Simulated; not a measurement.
`[CH3][Sn]([OH])([Cl])[Cl]` → `CCl` + `[OH][Sn][Cl]` at 600 K and 1 bar (stannylene formation by 1,1-elimination).

Computed with an electronic-structure code on PBE0-D4/def2-TZVP structures; ΔE is electronic, products minus reactants. CCSD(T)/CBS is the MP2 limit (def2-TZVPP, def2-QZVPP) plus CCSD(T) − MP2 in def2-TZVPP, frozen cores. This one scheme is used for every species. def2 core potentials past Kr. For Sn outer-core shells are correlated without core-valence functions, which leaves a few kJ/mol of doubt a bond. One conformer a species, not always the lowest.

| species | CCSD(T)/CBS energy (Eh) | H − E (kJ/mol) | S (J/(mol·K)) |
| --- | --- | --- | --- |
| `[CH3][Sn]([OH])([Cl])[Cl]` | -1249.34724 | 203.4 | 503.0 |
| `CCl` | -499.63220 | 125.0 | 268.9 |
| `[OH][Sn][Cl]` | -749.66523 | 70.8 | 351.2 |

H − E and S are ideal-gas, rigid-rotor, harmonic terms from PBE0-D4/def2-TZVP, for one conformer and one mirror image of each species. 1 Eh = 2625.50 kJ/mol, R = 8.31446 J/(mol·K).

Q: By hand: ΔE, ΔH, ΔS and ΔG.

A: ΔE = (-499.63220) + (-749.66523) − (-1249.34724) = 0.04981 Eh = 130.8 kJ/mol. Δ(H − E) = 125.0 + 70.8 − 203.4 = -7.6, so ΔH = 123.2 kJ/mol. ΔS = 268.9 + 351.2 − 503.0 = 117.1 J/(mol·K). ΔG = 123.2 − 600 × (117.1)/1000 = 52.9 kJ/mol.

Q: By hand: the equilibrium constant, and the temperature at which ΔG would vanish if ΔH and ΔS stayed fixed.

A: log₁₀ K = −ΔG/(RT ln 10) = -4.6. ΔG = 0 at ΔH/ΔS = 1052 K.

The number of gas molecules changes by +1, which sets the sign of ΔS. A doubt of 5 kJ/mol in ΔE shifts log₁₀ K by 0.4 here. Other conformers and mirror images would add mixing entropy, several J/(mol·K) or more a flexible species. Modes under 60 cm⁻¹, often nearly free rotors, make the harmonic entropy too high. These are equilibria of isolated gas molecules and say nothing of rates. Largest T1 diagnostic: 0.017 (customary marks: 0.02 for closed shells, 0.045 for open ones).

Wall-clock times of runs on species here (4 to 9 atoms): PBE0-D4/def2-TZVPP single point (3 runs), 0.75 to 4.4 s each on 2 to 4 threads; PBE0-D4/def2-TZVP relaxation (3 runs), 6.5 to 30 s each on 2 to 4 threads; CCSD(T)/def2-TZVPP single point (3 runs), 3 s to 4.7 min each on 2 to 4 threads; PBE0-D4/def2-TZVP vibrational analysis (3 runs), 16 s to 2.9 min each on 2 to 4 threads; MP2/def2-QZVPP single point, 19 s on 4 threads; CCSD(T)/def2-QZVPP single point (2 runs), 28 to 78 s each on 2 to 4 threads. The processor was Arm Neoverse V2 (where recorded). Some hosts were shared with other jobs. The program was a development build.
